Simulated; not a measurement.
Relaxation of MoCp(NO)2(CN) (C6H5MoN3O2) with RKS PBE-D4/def2-SVP.

```sh
$ dft run in.yaml --threads 2 --pin off --events-out ev --progress --plain --max-ram 22528MiB --backend cuda --devices 0, --max-vram 18GiB
```

```yaml
crystal:
  periodic: [false, false, false]
  atoms:
    - {symbol: Mo, position_ang: [0.071260, 0.133180, -0.747240]}
    - {symbol: C, position_ang: [0.838290, -0.869260, 1.213130]}
    - {symbol: C, position_ang: [-0.561020, -1.064990, 1.180040]}
    - {symbol: C, position_ang: [-1.191000, 0.199980, 1.211880]}
    - {symbol: C, position_ang: [-0.172380, 1.186640, 1.309730]}
    - {symbol: C, position_ang: [1.076060, 0.528860, 1.310390]}
    - {symbol: H, position_ang: [1.578930, -1.646750, 1.377990]}
    - {symbol: H, position_ang: [-1.065590, -2.022500, 1.249160]}
    - {symbol: H, position_ang: [-2.251110, 0.371080, 1.376520]}
    - {symbol: H, position_ang: [-0.334930, 2.237020, 1.523530]}
    - {symbol: H, position_ang: [2.034440, 0.988830, 1.524000]}
    - {symbol: N, position_ang: [1.472580, 0.144030, -1.817000]}
    - {symbol: O, position_ang: [2.436880, 0.222770, -2.479570]}
    - {symbol: N, position_ang: [-0.701200, 1.301820, -1.817720]}
    - {symbol: O, position_ang: [-1.175220, 2.145860, -2.479870]}
    - {symbol: C, position_ang: [-0.781370, -1.464150, -1.739160]}
    - {symbol: N, position_ang: [-1.274610, -2.392420, -2.195820]}
basis:
  gaussian: {orbitals: def2-SVP}
hamiltonian: {xc: pbe, dispersion: d4}
scf: {lower_state_search: "off"}
output: {orbitals: {seedname: orbitals}}
relax: {f_tol: 0.03, max_steps: 70}
```

Run time 18 s (2 threads of AMD EPYC 7R13 on a shared host and a share (18 GiB) of an NVIDIA H100 80GB HBM3), peak host memory 0.89 GiB.

Positions (Å) and forces (eV/Å) at steps 1, 2, 3, 4, 5, 7 of 7:

```xyz
17
step=1 energy=-16696.5406 eV
Mo    0.071    0.133   -0.747   -0.825   -1.532    1.244
C     0.838   -0.869    1.213    0.262   -0.426    0.796
C    -0.561   -1.065    1.180   -0.209   -0.395    0.470
C    -1.191    0.200    1.212   -0.499   -0.023    0.796
C    -0.172    1.187    1.310   -0.142    0.421    0.435
C     1.076    0.529    1.310    0.435    0.124    0.434
H     1.579   -1.647    1.378    0.304   -0.310   -0.334
H    -1.066   -2.022    1.249   -0.208   -0.395   -0.340
H    -2.251    0.371    1.377   -0.427    0.075   -0.336
H    -0.335    2.237    1.524   -0.058    0.528   -0.229
H     2.034    0.989    1.524    0.464    0.249   -0.227
N     1.473    0.144   -1.817    2.294    0.158   -1.174
O     2.437    0.223   -2.480    0.219   -0.086   -0.210
N    -0.701    1.302   -1.818   -1.158    2.007   -1.175
O    -1.175    2.146   -2.480   -0.183    0.119   -0.202
C    -0.781   -1.464   -1.739    1.464    2.740    1.750
N    -1.275   -2.392   -2.196   -1.732   -3.254   -1.698
17
step=2 energy=-16697.0282 eV
Mo    0.060    0.112   -0.758   -0.054   -0.101    0.944
C     0.834   -0.889    1.295    0.657   -0.575   -0.205
C    -0.574   -1.088    1.250   -0.363   -0.688   -0.173
C    -1.205    0.186    1.294   -0.849    0.218   -0.204
C    -0.179    1.186    1.348   -0.190    0.821   -0.127
C     1.079    0.522    1.348    0.782    0.305   -0.128
H     1.611   -1.685    1.257   -0.387    0.369    0.062
H    -1.088   -2.065    1.114    0.235    0.447    0.199
H    -2.301    0.376    1.255    0.526   -0.111    0.062
H    -0.337    2.289    1.355    0.065   -0.566    0.092
H     2.079    1.016    1.356   -0.500   -0.265    0.092
N     1.565    0.172   -1.780    0.264   -0.110   -0.519
O     2.563    0.269   -2.395   -0.040    0.001    0.210
N    -0.730    1.396   -1.779   -0.245    0.155   -0.518
O    -1.207    2.278   -2.394    0.028   -0.035    0.211
C    -0.828   -1.554   -1.663    0.033    0.061   -0.051
N    -1.342   -2.522   -2.103    0.039    0.074    0.051
17
step=3 energy=-16697.0810 eV
Mo    0.072    0.134   -0.753   -0.119   -0.220    0.189
C     0.840   -0.889    1.272    0.128   -0.118    0.028
C    -0.573   -1.087    1.236   -0.094   -0.177   -0.058
C    -1.208    0.191    1.271   -0.170    0.039    0.028
C    -0.179    1.191    1.346   -0.031    0.239   -0.002
C     1.084    0.525    1.347    0.214    0.108   -0.002
H     1.605   -1.679    1.263   -0.087    0.071   -0.013
H    -1.085   -2.059    1.164    0.072    0.137   -0.032
H    -2.293    0.376    1.261    0.108   -0.031   -0.013
H    -0.338    2.279    1.415    0.017   -0.155   -0.028
H     2.071    1.009    1.416   -0.137   -0.073   -0.027
N     1.570    0.150   -1.803    0.184    0.090   -0.201
O     2.569    0.220   -2.419   -0.076   -0.054    0.129
N    -0.752    1.386   -1.803   -0.032    0.203   -0.199
O    -1.252    2.255   -2.418    0.000   -0.094    0.129
C    -0.810   -1.520   -1.673   -0.004   -0.011    0.056
N    -1.322   -2.484   -2.122    0.025    0.048    0.016
17
step=4 energy=-16697.0883 eV
Mo    0.070    0.132   -0.751   -0.015   -0.027    0.070
C     0.841   -0.889    1.268   -0.021    0.041   -0.012
C    -0.573   -1.087    1.224    0.007    0.014    0.014
C    -1.209    0.192    1.267    0.046    0.006   -0.012
C    -0.179    1.194    1.339    0.001   -0.018    0.006
C     1.086    0.527    1.340   -0.015   -0.010    0.006
H     1.603   -1.677    1.253    0.016   -0.027   -0.007
H    -1.083   -2.053    1.137    0.000    0.000   -0.006
H    -2.290    0.375    1.251   -0.032   -0.002   -0.007
H    -0.337    2.278    1.403   -0.005    0.009   -0.007
H     2.070    1.009    1.405    0.009    0.001   -0.007
N     1.578    0.148   -1.795    0.006    0.039   -0.101
O     2.587    0.212   -2.395   -0.006   -0.028    0.079
N    -0.758    1.392   -1.795    0.028    0.026   -0.100
O    -1.269    2.264   -2.394   -0.019   -0.020    0.079
C    -0.812   -1.525   -1.657    0.000   -0.003    0.004
N    -1.326   -2.491   -2.100   -0.001    0.000    0.001
17
step=5 energy=-16697.0906 eV
Mo    0.069    0.130   -0.752    0.022    0.042    0.009
C     0.842   -0.888    1.262   -0.039    0.046    0.006
C    -0.573   -1.086    1.222    0.024    0.047   -0.008
C    -1.209    0.194    1.261    0.060   -0.006    0.006
C    -0.179    1.195    1.335    0.019   -0.061   -0.007
C     1.087    0.528    1.335   -0.061   -0.020   -0.007
H     1.603   -1.677    1.243    0.019   -0.025    0.004
H    -1.082   -2.051    1.132   -0.015   -0.028    0.000
H    -2.289    0.376    1.241   -0.032    0.002    0.004
H    -0.336    2.279    1.393   -0.006    0.035    0.002
H     2.070    1.009    1.394    0.032    0.015    0.002
N     1.584    0.146   -1.789   -0.056    0.007   -0.045
O     2.603    0.203   -2.371    0.018   -0.009    0.046
N    -0.764    1.396   -1.789    0.036   -0.043   -0.045
O    -1.286    2.272   -2.371   -0.018    0.011    0.045
C    -0.813   -1.529   -1.653   -0.008   -0.016   -0.018
N    -1.328   -2.496   -2.092    0.002    0.005    0.006
17
step=7 energy=-16697.0926 eV
Mo    0.066    0.125   -0.761    0.010    0.020    0.006
C     0.843   -0.886    1.255   -0.003   -0.002    0.010
C    -0.571   -1.082    1.217   -0.001   -0.001   -0.011
C    -1.207    0.197    1.254    0.000   -0.004    0.010
C    -0.176    1.198    1.322    0.005   -0.001   -0.005
C     1.089    0.530    1.322   -0.004    0.003   -0.005
H     1.603   -1.676    1.237   -0.001    0.003    0.003
H    -1.082   -2.049    1.133   -0.001   -0.003   -0.001
H    -2.288    0.379    1.236    0.003    0.001    0.003
H    -0.334    2.282    1.377    0.001    0.001    0.000
H     2.073    1.011    1.378    0.001    0.001    0.000
N     1.591    0.140   -1.782   -0.007   -0.013   -0.009
O     2.631    0.189   -2.326   -0.004    0.009    0.007
N    -0.774    1.397   -1.782   -0.007   -0.013   -0.009
O    -1.316    2.286   -2.326    0.009    0.002    0.007
C    -0.816   -1.536   -1.660   -0.001   -0.002   -0.006
N    -1.331   -2.505   -2.095    0.000    0.000    0.001
```

In the def2 sets Mo takes a core potential; there is no spin–orbit coupling. The restricted singlet is unstable towards broken spin symmetry in Hartree–Fock (as tested in another run); at PBE-D4/def2-SVP this wasn't settled.
